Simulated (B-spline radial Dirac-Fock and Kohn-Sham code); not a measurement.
Method: Dirac-Fock ΔSCF + Breit + QED. Computed with a radial B-spline solver. Electron correlation is not included.

Q: Identify the element and charge state from the binding energies below (tabulated ground configuration; the least bound level is included).

```csv
level,binding energy (eV)
2p1/2,5501.3
2p3/2,5153.4
3p1/2,1208.3
3p3/2,1140.2
3d5/2,864.9
4p1/2,318.7
4d5/2,208.7
```

A: Cs⁹⁺: Z = 55 with 46 electrons, [Kr] 4d10.

Q: Identify the element and charge state from the binding energies below (tabulated ground configuration; the least bound level is included).

| level | binding energy (eV) |
| --- | --- |
| 1s | 128000.6 |
| 2s | 26833.6 |
| 2p1/2 | 25975.3 |
| 2p3/2 | 21529.8 |
| 4s | 4183.5 |
| 4p3/2 | 3653.7 |
| 4d | 3360.0 |

A: Am⁵⁵⁺: Z = 95 with 40 electrons, [Kr] 4d4. The hydrogen-like estimate √(E/Ry) = 97.0 for the K level lies 2.0 above Z (screening lowers it, relativity raises it); the outermost level, at 3360.0 eV, points to the charge.

Q: An atom or ion in its tabulated ground configuration has these computed binding energies (the last is its least bound level). Which is it?

```csv
level,binding energy (eV)
1s,63837.5
3p1/2,2797.5
3p3/2,2558.2
4p3/2,855.8
4d3/2,694.6
4d5/2,683.2
4f,490.0
```

A: Lu¹⁹⁺: Z = 71 with 52 electrons, [Kr] 4d10 4f6. The hydrogen-like estimate √(E/Ry) = 68.5 for the K level lies 2.5 below Z (screening lowers it, relativity raises it); the outermost level, at 490.0 eV, points to the charge.
